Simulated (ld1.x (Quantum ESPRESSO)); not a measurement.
## Scattering properties, RRKJ potential for bromine (Br)

ld1.x (Quantum ESPRESSO) 7.5 input, shortened:

```
&input
   title='Br', zed=35., rel=0, dft='BP', iswitch=3,
   config='[Ar] 3d10 4s2 4p4'
 /
 &inputp
   pseudotype=2, tm=.false., lloc=2,
   nlcc=.true.
 /
3
4S  1  0   2.00   0.00  1.20  1.20  0.0
3P  2  1   6.00   0.00  0.80  0.80  0.0
3D  3  2  10.00   0.00  1.10  1.10  0.0
 &test
   configts(1)='3p6 3d10 4s2 4p4'
 /
```

Occupied shells without a wave of their own: 4p. They enter only through the test configuration that unscreens the potential, and ld1.x also counts them in the model core charge.

The phase is arctan(r·u′/u) with u = r·R(r), unwrapped; energies in Ry, scanned from -15 to 5 Ry. A pole is an energy at which the radial function vanishes at the test radius. The pseudo phase is shifted by a multiple of π to meet the all-electron one at the reference energy, and phase errors are pseudo minus all-electron; the curves can meet again beyond the range given. Levels narrower than the energy grid can be missing from the lists of poles.

Q: For each channel, where are the poles, and over which energies does the pseudopotential scatter like the atom?

A:

```json
{"channel": "s", "radius (bohr)": "1.30", "reference energy (Ry)": "-2.19", "poles, all-electron": "none", "poles, pseudo": "4.54", "unbroken range about the reference energy with phases within 0.05 rad": "below -0.2", "phase error 1 Ry above the reference energy (rad)": "-0.013"}
{"channel": "p", "radius (bohr)": "1.30", "reference energy (Ry)": "-13.45", "poles, all-electron": "-13.14", "poles, pseudo": "-13.14", "unbroken range about the reference energy with phases within 0.05 rad": "below -3.5", "phase error 1 Ry above the reference energy (rad)": "+0.003"}
{"channel": "d", "radius (bohr)": "1.30", "reference energy (Ry)": "-5.85", "poles, all-electron": "-5.34", "poles, pseudo": "-5.33", "unbroken range about the reference energy with phases within 0.05 rad": "below -0.6", "phase error 1 Ry above the reference energy (rad)": "+0.007"}
```

Note: ghost state, extra bound levels that the all-electron valence spectrum of the same l lacks: s at -440.7 eV. A true bound ghost makes a file unfit for plane-wave use. The potential misses its own reference levels by up to 1.6 eV, so it is not fit for use. ld1.x takes every shell without a wave as core, so the model core holds the 4p electrons as well and exchange and correlation see them twice. This cancels in the reference configuration, but the file is broken for other ones, and its errors say nothing about a proper core correction.

Phases in the d channel:

| E (Ry) | all-electron | pseudo |
| --- | --- | --- |
| -15.00 | 1.357 | 1.359 |
| -14.52 | 1.352 | 1.354 |
| -14.04 | 1.347 | 1.350 |
| -13.56 | 1.342 | 1.345 |
| -13.08 | 1.337 | 1.339 |
| -12.60 | 1.331 | 1.334 |
| -12.12 | 1.324 | 1.327 |
| -11.64 | 1.316 | 1.320 |
| -11.16 | 1.308 | 1.312 |
| -10.68 | 1.298 | 1.303 |
| -10.20 | 1.287 | 1.292 |
| -9.72 | 1.274 | 1.280 |
| -9.24 | 1.258 | 1.264 |
| -8.76 | 1.237 | 1.244 |
| -8.28 | 1.208 | 1.217 |
| -7.80 | 1.166 | 1.176 |
| -7.32 | 1.093 | 1.106 |
| -6.84 | 0.929 | 0.947 |
| -6.36 | 0.274 | 0.302 |
| -5.88 | -1.185 | -1.185 |
| -5.40 | -1.549 | -1.546 |
| -4.92 | -1.669 | -1.662 |
| -4.44 | -1.732 | -1.722 |
| -3.96 | -1.774 | -1.761 |
| -3.48 | -1.806 | -1.791 |
| -3.00 | -1.835 | -1.816 |
| -2.52 | -1.861 | -1.839 |
| -2.04 | -1.888 | -1.860 |
| -1.56 | -1.915 | -1.882 |
| -1.08 | -1.944 | -1.905 |
| -0.60 | -1.977 | -1.929 |
| -0.12 | -2.014 | -1.955 |
| 0.36 | -2.058 | -1.984 |
| 0.84 | -2.110 | -2.016 |
| 1.32 | -2.173 | -2.054 |
| 1.80 | -2.253 | -2.097 |
| 2.28 | -2.354 | -2.148 |
| 2.76 | -2.486 | -2.210 |
| 3.24 | -2.659 | -2.286 |
| 3.72 | -2.880 | -2.380 |
| 4.20 | -3.144 | -2.497 |
| 4.68 | -3.422 | -2.644 |

Cost: the calculation behind this took 1.1 s (wall time) on one thread (processor not recorded).
